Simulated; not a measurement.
The thorium ion Th+, 89 electrons, occupied as [Rn] 6d1 7s2. Method: scalar-relativistic Kohn-Sham, PBE, spin-unpolarised, spherical densities, finite nucleus; Fermi nuclear charge, rms radius 5.7848 fm; computed with a radial shooting solver on a logarithmic mesh with Libxc functionals.

Normalised radial functions P(r) = r R(r), r in bohr:

r              6s       7s       6d
0.003176   0.1137   0.0441   0.0001
0.004373   0.1240   0.0481   0.0003
0.005974   0.1254   0.0486   0.0008
0.008228   0.1110   0.0430   0.0018
0.01124    0.0742   0.0288   0.0039
0.01548    0.0085   0.0033   0.0085
0.02115   -0.0775  -0.0301   0.0177
0.02912   -0.1615  -0.0626   0.0350
0.03978   -0.1884  -0.0730   0.0629
0.05479   -0.1021  -0.0395   0.1015
0.07485    0.0901   0.0351   0.1351
0.1031     0.2586   0.1003   0.1315
0.1408     0.1789   0.0688   0.0535
0.1939    -0.1704  -0.0670  -0.0934
0.2649    -0.3733  -0.1439  -0.1965
0.3648    -0.0344  -0.0087  -0.1184
0.4984     0.4821   0.1883   0.1254
0.6864     0.3812   0.1279   0.3118
0.9377    -0.3768  -0.1773   0.1975
1.291     -0.9535  -0.3151  -0.1849
1.764     -0.8287  -0.0327  -0.5449
2.43      -0.3755   0.4211  -0.6623
3.319     -0.0934   0.6188  -0.5307
4.571     -0.0106   0.4664  -0.2919
6.245     -0.0005   0.2016  -0.1059
8.6       0.0000   0.0443  -0.0212
11.75     0.0000   0.0044  -0.0021

6s: eigenvalue -53.265 eV, 5 radial nodes at r = 0.0160, 0.0655, 0.168, 0.372, 0.815 bohr, <r> = 1.53 bohr, 90 % of the charge inside 2.17 bohr. 7s: eigenvalue -10.084 eV, 6 radial nodes at r = 0.0160, 0.0655, 0.168, 0.369, 0.790, 1.81 bohr, <r> = 3.72 bohr, 90 % of the charge inside 5.30 bohr. 6d: eigenvalue -9.529 eV, 3 radial nodes at r = 0.160, 0.430, 1.12 bohr, <r> = 2.85 bohr, 90 % of the charge inside 4.28 bohr.

The calculation behind this took 0.19 s (wall time) on one thread (processor not recorded).
